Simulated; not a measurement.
Program: an electronic-structure code.

Input:

```yaml
crystal:
  periodic: [false, false, false]
  atoms:
    - { symbol: Ti, position_ang: [0.0, 0.0, 0.0] }
    - { symbol: F, position_ang: [0.0, 0.0, 2.08] }
    - { symbol: "N", position_ang: [1.9426, 0.0, -0.686] }
    - { symbol: H, position_ang: [2.4408, -0.918, -0.8667] }
    - { symbol: H, position_ang: [2.4438, 0.918, -0.8582] }
    - { symbol: F, position_ang: [-0.8619, 1.4933, -0.6094] }
    - { symbol: F, position_ang: [-0.8619, -1.4933, -0.6094] }
    - { symbol: Cl, position_ang: [0.0, 0.0, 3.88] }
magnetization:
  spin_polarized: true
  initial_magnetization: 1
basis:
  gaussian: { orbitals: def2-SVP }
hamiltonian:
  xc: pbe
neb:
  order_check: false
  images: 9
  f_tol: 0.05
  max_iterations: 8
  final_atoms:
    - { symbol: Ti, position: [0.0, 0.0, 0.0] }
    - { symbol: F, position: [0.0, 0.0, 2.08] }
    - { symbol: "N", position: [1.9426, 0.0, -0.686] }
    - { symbol: H, position: [2.4408, -0.918, -0.8667] }
    - { symbol: H, position: [2.4438, 0.918, -0.8582] }
    - { symbol: F, position: [-0.8619, 1.4933, -0.6094] }
    - { symbol: F, position: [-0.8619, -1.4933, -0.6094] }
    - { symbol: Cl, position: [0.0, 0.0, 3.88] }
  initial_path: idpp
```

Run as:

```bash
$ dft run input.yaml --threads 4 --pin off --max-ram 5120MiB --backend cpu --events-out ev --progress --plain --runs-dir out
```

Problem. What does the program answer?

Solution. The input was rejected before any iteration.

```
Error: 8 input errors — fix all and re-run
  1. invalid value for `neb.final_atoms`: atom 0 takes position alone, and under basis.gaussian position_ang alone
  2. invalid value for `neb.final_atoms`: atom 1 takes position alone, and under basis.gaussian position_ang alone
  3. invalid value for `neb.final_atoms`: atom 2 takes position alone, and under basis.gaussian position_ang alone
  4. invalid value for `neb.final_atoms`: atom 3 takes position alone, and under basis.gaussian position_ang alone
  5. invalid value for `neb.final_atoms`: atom 4 takes position alone, and under basis.gaussian position_ang alone
  6. invalid value for `neb.final_atoms`: atom 5 takes position alone, and under basis.gaussian position_ang alone
  7. invalid value for `neb.final_atoms`: atom 6 takes position alone, and under basis.gaussian position_ang alone
  8. invalid value for `neb.final_atoms`: atom 7 takes position alone, and under basis.gaussian position_ang alone
```

Timing: the PBE/def2-SVP path search behind this (8 atoms in its input) lasted 0.02 s of wall time on 4 threads of Arm Neoverse V2. The host was shared, so the time is rough. The program was a development build.
